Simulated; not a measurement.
Eu3+, 60 electrons, occupied as [Xe] 4f6. Method: scalar-relativistic Kohn-Sham, XLYP, spin-polarised, spherical densities, point nucleus; open shells are filled with parallel spins first (spin-orbit coupling, left out, can overturn this in heavy ions); computed with a radial shooting solver on a logarithmic mesh with Libxc functionals.

X-ray form factor f0, the Fourier transform of the density (f0(0) = 60):

| sin(theta)/lambda (1/angstrom) | f0 (electrons) |
|---|---|
| 0.05 | 59.351 |
| 0.1 | 57.520 |
| 0.15 | 54.809 |
| 0.2 | 51.602 |
| 0.25 | 48.250 |
| 0.3 | 45.005 |
| 0.4 | 39.295 |
| 0.5 | 34.668 |
| 0.6 | 30.844 |
| 0.8 | 24.826 |
| 1 | 20.597 |
| 1.25 | 17.232 |
| 1.5 | 14.982 |
| 2 | 11.315 |

Run time: the run behind this took 0.3 s of wall time on one thread (processor not recorded).
